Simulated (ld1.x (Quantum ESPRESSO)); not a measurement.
## U: one change to a TM potential, before and after

ld1.x (Quantum ESPRESSO) 7.5 input, shortened:

```
&input
   title='U', zed=92., rel=1, dft='PBE', iswitch=3,
   config='[Rn] 5f2 6d2 7s2 7p0'
 /
 &inputp
   pseudotype=2, tm=.true., lloc=0,
   nlcc=.false.
 /
4
6P  2  1   6.00   0.00  1.95  1.95  0.0
6D  3  2   2.00   0.00  3.60  3.60  0.0
5F  4  3   2.00   0.00  1.55  1.55  0.0
6S  1  0   2.00   0.00  1.50  1.50  0.0
 &test
   configts(1)='5f2 6s2 6p6 6d2 7s2 7p0'
 /
```

Occupied shells without a wave of their own: 7s. They enter only through the test configuration that unscreens the potential.

All-electron outer shells of the reference configuration (PBE, scalar-relativistic, ld1.x):

```
shell  level (eV)  outermost node (bohr)  outermost maximum (bohr)
   5p     -211.75                   0.41                      0.71
   5d     -103.25                   0.43                      0.79
   6s      -50.63                   0.78                      1.34
   6p      -25.30                   0.88                      1.59
   5f       -6.34                   0.44                      1.04
   7s       -4.59                   1.73                      3.37
   6d       -3.10                   1.07                      2.29
   7p       -1.22                   2.17                      4.79
```

Change: wave 6p (bound): rc 1.95 bohr becomes 6p (bound): rc 2.60 bohr.

Cutoffs: the cutoffs (Ry, on a coarse ladder) from which the occupation-weighted sum of valence levels, in a spherical-Bessel basis at the reference potential, stays within 10 and 1 mRy of its value at 400 Ry; they do not see the model core or the augmentation charge, which bear on the density cutoff. Errors are all-electron minus pseudo energies relative to the spin-unpolarised reference configuration.

Problem. Predict the effect on cutoff, ghosts and configuration errors.

Solution. The potential gets neither clearly harder nor softer (100 Ry and 110 Ry → 100 Ry and 110 Ry); the f channel sets the loose cutoff, while the largest relative change is in p, which becomes softer; of the 7 tests that both files solve, the error grows in 0 and shrinks in 3 by more than 15 % and 0.3 meV (median size 155.7 → 130.3 meV); the range in which the p phases agree narrows (upper end 2.9 → -0.0); neither file shows a bound ghost. That the errors move this way runs against the usual rule that smaller radii transfer better.

```tsv
quantity	base	changed
cutoff, loose	100 Ry	100 Ry
cutoff, tight	110 Ry	110 Ry
loose cutoff by channel (10 mRy a level)	p 25 Ry, d 8 Ry, f 90 Ry, s 50 Ry	p 12 Ry, d 8 Ry, f 90 Ry, s 50 Ry
bound ghosts	none	none
largest miss of a reference level, eV	0.08	0.08
error for 5f3 6s2 6p6 6d1 7s2 7p0, meV [ΔE -2.15 eV]	-76	-54
error for 5f3 6s2 6p6 6d1 7s1 7p0, meV [ΔE 4.55 eV]	-156	-135
error for 5f3 6s2 6p6 6d1 7s0 7p0, meV [ΔE 16.60 eV]	-282	-265
error for 5f3 6s2 6p6 6d1 7s1 7p1, meV [ΔE 1.03 eV]	-128	-92
error for 5f2 6s2 6p6 6d0 7s0 7p0, meV [ΔE 67.42 eV]	-452	-448
error for 5f3 6s2 6p6 6d1 7s0 7p2, meV [ΔE 4.40 eV]	-185	-130
error for 5f2 6s2 6p6 6d1 7s2 7p0, meV [ΔE 6.34 eV]	-4.6	-4.9
s: phases at 3.89 bohr within 0.05 rad from the reference energy up to (Ry; the scan ends near 5)	-0.5	-0.5
p: phases at 3.89 bohr within 0.05 rad from the reference energy up to (Ry; the scan ends near 5)	2.9	-0.0
d: phases at 3.89 bohr within 0.05 rad from the reference energy up to (Ry; the scan ends near 5)	1.1	1.1
f: phases at 3.89 bohr within 0.05 rad from the reference energy up to (Ry; the scan ends near 5)	3.3	3.3
```

Base: The 7s level has no wave, so the channel is fitted at the deeper level alone: the likely source of the large errors. Changed file: The 7s level has no wave, so the channel is fitted at the deeper level alone: the likely source of the large errors.

Of two timed runs behind this, the shorter took 4 s of wall time and the longer 4.2 s, on one thread (processor not recorded).
